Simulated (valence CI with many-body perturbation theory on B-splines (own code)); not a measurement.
Values are calculated unless marked as measured or tabulated.
# Cn VIII: what each term of the Hamiltonian does

Method: relativistic CI+MBPT: five valence electrons over a frozen Dirac-Fock core [Rn] 5f14, radial functions for each j: 7 s, 7 p, 8 d, 6 f, 4 g, 1 h, with the one-electron correlation potential Σ1, the two-electron term Σ2, the three-electron term Σ3, Breit, model QED; selected CI, second order for the rest, scaled by the run's own slope (own B-spline code, finite nucleus).

No measured levels were compared; by estimate terms of the open shell hold to 2 to 4 % of their energy, and close levels can change places; different configurations can be misplaced against each other by 1,000 to 8,000 cm⁻¹. Core correlation moves these levels by up to 12000 cm⁻¹, and in measured spectra 5 to 20 % of such shifts remained as error; rates that hang on mixing are uncertain with them. Among the levels kept, up to 930 cm⁻¹ of a level comes from second order outside the variational space, and about a tenth of that is noise between levels of different J, which matters for small intervals. Only levels of the ground parity were solved; by the run's estimate the other parity begins above the list, which can be wrong where configurations are misplaced. The start configuration was taken from a lighter ion of the sequence.

Each rung adds one term. CI alone is the Dirac-Coulomb CI over the frozen core; QED comes last and gives the full result, which names the levels. Energies are above (6d3/2^4 6d5/2) J=5/2 on the same rung, in eV.

Levels are named by their leading jj configuration (3d3/2^4 stands for four electrons in 3d with j = 3/2), which in mixed levels can hold well under half, so a name can repeat and another be missing. Letters in brackets count levels of one name in rising energy.

| Level | CI alone | Σ1 | Σ2 | Σ3 | Breit | QED | Full |
| --- | --- | --- | --- | --- | --- | --- | --- |
| (6d3/2^3 6d5/2^2) J=5/2 [a] | 2.644 | +0.2570 | +0.0399 | +0.0069 | -0.0394 | +0.0087 | 2.917 |
| (6d3/2^3 6d5/2^2) J=7/2 [a] | 4.063 | +0.2761 | +0.0454 | -0.0060 | -0.0436 | +0.0096 | 4.345 |
| (6d3/2^3 6d5/2^2) J=3/2 [a] | 4.045 | +0.2778 | +0.1172 | -0.0034 | -0.0371 | +0.0112 | 4.411 |
| (6d3/2^3 6d5/2^2) J=11/2 | 4.472 | +0.2858 | +0.0475 | -0.0148 | -0.0441 | +0.0086 | 4.755 |
| (6d3/2^3 6d5/2^2) J=9/2 | 4.803 | +0.2991 | +0.0400 | -0.0127 | -0.0471 | +0.0099 | 5.092 |
| (6d3/2^3 6d5/2^2) J=1/2 | 4.622 | +0.2461 | +0.2392 | +0.0298 | -0.0262 | +0.0242 | 5.135 |
| (6d3/2^3 6d5/2^2) J=5/2 [b] | 4.813 | +0.3116 | +0.0847 | -0.0031 | -0.0466 | +0.0125 | 5.173 |
| (6d3/2^3 6d5/2^2) J=7/2 [b] | 5.624 | +0.2988 | +0.0894 | -0.0239 | -0.0454 | +0.0113 | 5.954 |
| (6d3/2^3 6d5/2^2) J=3/2 [b] | 6.559 | +0.3703 | +0.2503 | +0.0001 | -0.0485 | +0.0167 | 7.148 |
| (6d3/2^2 6d5/2^3) J=5/2 [a] | 6.553 | +0.5363 | +0.1956 | +0.0065 | -0.0816 | +0.0201 | 7.230 |
| (6d3/2^2 6d5/2^3) J=7/2 [a] | 7.396 | +0.5665 | +0.1463 | -0.0044 | -0.0878 | +0.0212 | 8.038 |
| (6d3/2^4 7s) J=1/2 | 7.117 | +0.0945 | +0.6433 | +0.0724 | +0.0438 | +0.0838 | 8.055 |
| (6d3/2^2 6d5/2^3) J=11/2 | 7.778 | +0.5798 | +0.1284 | -0.0143 | -0.0918 | +0.0192 | 8.399 |
| (6d3/2^2 6d5/2^3) J=9/2 [a] | 7.805 | +0.5611 | +0.1589 | -0.0054 | -0.0877 | +0.0219 | 8.453 |
| (6d3/2^2 6d5/2^3) J=1/2 [a] | 7.815 | +0.5241 | +0.2782 | +0.0022 | -0.0519 | +0.0441 | 8.611 |
| (6d3/2^2 6d5/2^3) J=3/2 [a] | 8.008 | +0.5579 | +0.3165 | +0.0057 | -0.0819 | +0.0269 | 8.833 |
| (6d3/2^2 6d5/2^3) J=5/2 [b] | 8.244 | +0.5754 | +0.2180 | -0.0040 | -0.0870 | +0.0238 | 8.970 |
| (6d3/2^2 6d5/2^3) J=13/2 | 8.514 | +0.5940 | +0.1328 | -0.0224 | -0.0937 | +0.0191 | 9.143 |
| (6d3/2^2 6d5/2^3) J=7/2 [b] | 9.054 | +0.5755 | +0.2424 | -0.0019 | -0.0865 | +0.0266 | 9.810 |
| (6d3/2^2 6d5/2^3) J=9/2 [b] | 9.175 | +0.5935 | +0.2509 | -0.0230 | -0.0923 | +0.0216 | 9.926 |
| (6d3/2^2 6d5/2^3) J=5/2 [c] | 9.221 | +0.5801 | +0.2819 | -0.0067 | -0.0862 | +0.0256 | 10.016 |
| (6d3/2^2 6d5/2^3) J=3/2 [b] | 9.775 | +0.5424 | +0.1303 | +0.0012 | -0.0687 | +0.0271 | 10.407 |
| (6d3/2^2 6d5/2^3) J=1/2 [b] | 9.778 | +0.5451 | +0.3320 | -0.0039 | -0.0756 | +0.0317 | 10.607 |
| (6d3/2^2 6d5/2^3) J=7/2 [c] | 9.934 | +0.6011 | +0.3069 | -0.0140 | -0.0884 | +0.0273 | 10.766 |
| (6d3/2^3 6d5/2 7s) J=3/2 [a] | 9.463 | +0.2895 | +0.8511 | +0.0634 | +0.0275 | +0.1174 | 10.811 |
| (6d3/2^2 6d5/2^3) J=9/2 [c] | 10.858 | +0.4856 | +0.4338 | -0.0093 | -0.0803 | +0.0331 | 11.721 |
| (6d3/2^3 6d5/2 7s) J=5/2 [a] | 10.627 | +0.3876 | +0.8057 | +0.0959 | -0.0111 | +0.0952 | 12.001 |
| (6d3/2 6d5/2^4) J=5/2 [a] | 11.255 | +0.8229 | +0.4082 | +0.0010 | -0.1001 | +0.0622 | 12.450 |
| (6d3/2^3 6d5/2 7s) J=7/2 [a] | 11.272 | +0.3282 | +0.8452 | +0.0918 | +0.0242 | +0.1223 | 12.683 |
| (6d3/2^3 6d5/2 7s) J=1/2 | 11.568 | +0.3122 | +0.7928 | +0.0352 | +0.0332 | +0.1084 | 12.850 |
| (6d3/2^2 6d5/2^3) J=3/2 [c] | 11.888 | +0.5324 | +0.4867 | +0.0047 | -0.0650 | +0.0461 | 12.893 |

The middle columns are the shifts that each term adds.

Problem. How does the ionisation energy move along the ladder, and which term matters most?

Solution. CI alone 97.274, + Σ1 98.683, + Σ2 99.727, + Σ3 99.701, + Breit 99.714, + QED 99.725 eV. The largest step is Σ1, 1.408 eV.

The calculation behind this needed 11 min of wall time on one thread of Intel Xeon at 2.3 GHz. The host was shared, so the time is rough.
